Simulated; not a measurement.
Br2+, configuration [Ar] 3d10 4s2 4p3.

Calculated with a radial shooting solver on a logarithmic mesh with Libxc functionals: Dirac Kohn-Sham, PBE, spin-unpolarised, spherical densities, finite nucleus; open shells are shared between the two j in proportion to 2j + 1; Fermi nuclear charge, rms radius 4.1629 fm.

Energy parts (eV):
part                       energy
total                  -70893.071
kinetic                 72696.626
electron-nucleus      -170453.985
Hartree                 29353.889
exchange-correlation    -2489.600

Orbitals (lengths in bohr, moments of r in powers of bohr; <r^-3> diverges for s and p1/2):
orbital  occ.  eigenvalue (eV)  <r^-3>
1s1/2       2        -13337.82       -
2s1/2       2        -1756.549       -
2p1/2       2        -1584.230       -
2p3/2       4        -1536.722    1298
3s1/2       2        -262.0918       -
3p1/2       2        -202.1641       -
3p3/2       4        -195.3245   188.7
3d3/2       4         -91.4072   23.89
3d5/2       6         -90.3190   23.10
4s1/2       2         -41.8288       -
4p1/2       1         -28.6600       -
4p3/2       2         -28.0118   17.99
5s1/2       0         -12.0103       -
4d3/2       0         -11.5225   1.017
4d5/2       0         -11.4776  0.9895

The highest occupied level is 4p3/2 at -28.012 eV. The electron density at the nucleus is 4.438e+04 e/bohr^3.

The calculation behind this took 0.1 s on one thread (processor not recorded).
